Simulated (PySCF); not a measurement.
**Working with the constants of ThF**

ROHF-CCSD(T) constants of ThF, doublet, about 0.2 electrons in the 5f shell (Mulliken) (basis Th ANO-RCC-VDZP, F ANO-RCC-VDZP; spin-free X2C with a Gaussian nucleus; PySCF 2.14; masses 232.0380 and 18.9984 u):

* ωe: 588.4 cm⁻¹
* ωexe: 1.97 cm⁻¹
* Be: 0.22684 cm⁻¹
* αe: 0.00108 cm⁻¹
* De to Th (6d2 7s2) + F: 6.79 eV

Task: What force constant and bond length do these constants imply?

Result: Reduced mass μred = 17.561 u; k = 5.8918×10⁻⁷·μred·ωe² (u, cm⁻¹, mdyn/Å) = 3.58 mdyn/Å; Re = √(16.8576/(μred·Be)) (u, cm⁻¹, Å) = 2.057 Å.

Task: Estimate the centrifugal constant D from the Kratzer relation and find the Dunham coefficient a1.

Result: D = 4Be³/ωe² = 1.35e-07 cm⁻¹; a1 = −1 − αeωe/(6Be²) = -3.06.

Correlated steps freeze 35 core orbitals. Correlated levels converge slowly with the basis: in double zeta they bind strong bonds too weakly, by up to about 1 eV, and carry superposition errors of some tenths. These are scalar-relativistic numbers at best; spin–orbit coupling would shift them, the dissociation energy most. With d or f electrons several states lie close, and the lowest PBE0 determinant need not be the measured ground state.
